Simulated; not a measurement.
The numbers below are computed, except where a source is named.
Minus the highest occupied eigenvalue as an estimate of the ionisation energy, Cm20+ to Cm39+. The LB94 potential has the -1/r tail that LDA and GGA lack but no energy functional. Level of theory: Dirac Kohn-Sham, LB94 model potential, spin-unpolarised, spherical densities, finite nucleus; open shells fill j = l - 1/2 first; Fermi nuclear charge, rms radius 5.8153 fm (a radial shooting solver on a logarithmic mesh with Libxc functionals).

Cm20+: configuration [Xe] 4f14 5d8; HOMO 5d5/2; -e(HOMO) (eV) 521.25; <r> (bohr) 0.750; IE, NIST (eV) 518; kind theory
Cm21+: configuration [Xe] 4f14 5d7; HOMO 5d5/2; -e(HOMO) (eV) 551.77; <r> (bohr) 0.743; IE, NIST (eV) 550; kind theory
Cm22+: configuration [Xe] 4f14 5d6; HOMO 5d5/2; -e(HOMO) (eV) 582.73; <r> (bohr) 0.736; IE, NIST (eV) 580; kind theory
Cm23+: configuration [Xe] 4f14 5d5; HOMO 5d5/2; -e(HOMO) (eV) 614.14; <r> (bohr) 0.728; IE, NIST (eV) 611; kind theory
Cm24+: configuration [Xe] 4f14 5d4; HOMO 5d3/2; -e(HOMO) (eV) 660.73; <r> (bohr) 0.704; IE, NIST (eV) 657; kind theory
Cm25+: configuration [Xe] 4f14 5d3; HOMO 5d3/2; -e(HOMO) (eV) 693.69; <r> (bohr) 0.698; IE, NIST (eV) 689; kind theory
Cm26+: configuration [Xe] 4f14 5d2; HOMO 5d3/2; -e(HOMO) (eV) 727.11; <r> (bohr) 0.691; IE, NIST (eV) 723; kind theory
Cm27+: configuration [Xe] 4f14 5d1; HOMO 5d3/2; -e(HOMO) (eV) 760.99; <r> (bohr) 0.685; IE, NIST (eV) 755; kind theory
Cm28+: configuration [Xe] 4f14; HOMO 5p3/2; -e(HOMO) (eV) 909.20; <r> (bohr) 0.650; IE, NIST (eV) 910; kind theory
Cm29+: configuration [Kr] 4d10 4f14 5s2 5p5; HOMO 5p3/2; -e(HOMO) (eV) 945.27; <r> (bohr) 0.646; IE, NIST (eV) 950; kind theory
Cm30+: configuration [Kr] 4d10 4f14 5s2 5p4; HOMO 5p3/2; -e(HOMO) (eV) 981.74; <r> (bohr) 0.641; IE, NIST (eV) 990; kind theory
Cm31+: configuration [Kr] 4d10 4f14 5s2 5p3; HOMO 5p3/2; -e(HOMO) (eV) 1018.6; <r> (bohr) 0.636; IE, NIST (eV) 1030; kind theory
Cm32+: configuration [Kr] 4d10 4f14 5s2 5p2; HOMO 5p1/2; -e(HOMO) (eV) 1153.4; <r> (bohr) 0.578; IE, NIST (eV) 1140; kind theory
Cm33+: configuration [Kr] 4d10 4f14 5s2 5p1; HOMO 5p1/2; -e(HOMO) (eV) 1194.3; <r> (bohr) 0.575; IE, NIST (eV) 1180; kind theory
Cm34+: configuration [Kr] 4d10 4f14 5s2; HOMO 5s1/2; -e(HOMO) (eV) 1310.5; <r> (bohr) 0.562; IE, NIST (eV) 1300; kind theory
Cm35+: configuration [Kr] 4d10 4f14 5s1; HOMO 5s1/2; -e(HOMO) (eV) 1353.1; <r> (bohr) 0.559; IE, NIST (eV) 1340; kind theory
Cm36+: configuration [Kr] 4d10 4f14; HOMO 4f7/2; -e(HOMO) (eV) 1579.1; <r> (bohr) 0.316; IE, NIST (eV) 1480; kind theory
Cm37+: configuration [Kr] 4d10 4f13; HOMO 4f7/2; -e(HOMO) (eV) 1648.1; <r> (bohr) 0.313; IE, NIST (eV) 1560; kind theory
Cm38+: configuration [Kr] 4d10 4f12; HOMO 4f7/2; -e(HOMO) (eV) 1718.2; <r> (bohr) 0.310; IE, NIST (eV) 1650; kind theory
Cm39+: configuration [Kr] 4d10 4f11; HOMO 4f7/2; -e(HOMO) (eV) 1789.3; <r> (bohr) 0.307; IE, NIST (eV) 1730; kind theory

Reference values: NIST Atomic Spectra Database (exp. = measured, semi-emp. = semi-empirical, theory = theoretical value adopted there). Spin polarisation and multiplet splitting are left out.

Beside tabulated values, note that spin-unpolarised runs miss the spin-polarisation part of the exchange energy of open shells.

Run times: 20 timed runs behind this took 0.16 to 0.21 s of wall time each (median 0.18 s), on one thread (processor not recorded).
